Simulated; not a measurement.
Consider the cleavage of the Si–Si bond: `C[SiH](O)[Si](O)(O)O` + `O[SiH3]` → `C[SiH](O)O[SiH3]` + `O[SiH](O)O`.

Gas-phase electronic energies from the program, PBE0-D4/def2-TZVP geometries. CCSD(T)/CBS is the MP2 limit (def2-TZVPP, def2-QZVPP) plus CCSD(T) − MP2 in def2-TZVPP, frozen cores. Each species was taken in one conformer, which may not be the lowest.

```
               species  CCSD(T)/def2-TZVPP energy (Eh)
`C[SiH](O)[Si](O)(O)O`                      -921.71981
             `O[SiH3]`                      -366.62321
    `C[SiH](O)O[SiH3]`                      -771.37644
          `O[SiH](O)O`                      -517.02590
```

Problem. Work out ΔE.

Solution. ΔE = (-771.37644) + (-517.02590) − (-921.71981) − (-366.62321) = -0.05932 Eh = -37.2 kcal/mol. CCSD(T)/CBS gives -37.0 kcal/mol.

Largest T1 diagnostic among the species: 0.012.

The D4 term adds +0.9 kcal/mol with B3LYP and +0.5 kcal/mol with PBE0; it sums over pairs of atoms, weighted by their polarisabilities, and B3LYP, whose exchange is more repulsive, gets the larger term. From PBE to PBE0 (25 % exact exchange), in def2-TZVPP and without D4, ΔE moves by −3.0 kcal/mol.

B3LYP here is the variant with VWN-RPA as its local correlation; programs differ in this.

Wall-clock times of runs on species here (6 to 15 atoms): PBE0-D4/def2-TZVPP single point (4 runs), 1 to 11 s each on 2 threads, plus one NVIDIA H100 GPU for 2 of the runs; PBE0-D4/def2-TZVP vibrational analysis (2 runs), 22 to 90 s each on 2 threads. The processor was AMD EPYC 7R13 (where recorded). Some hosts and some GPUs were shared, so the times are rough. The program was a development build.
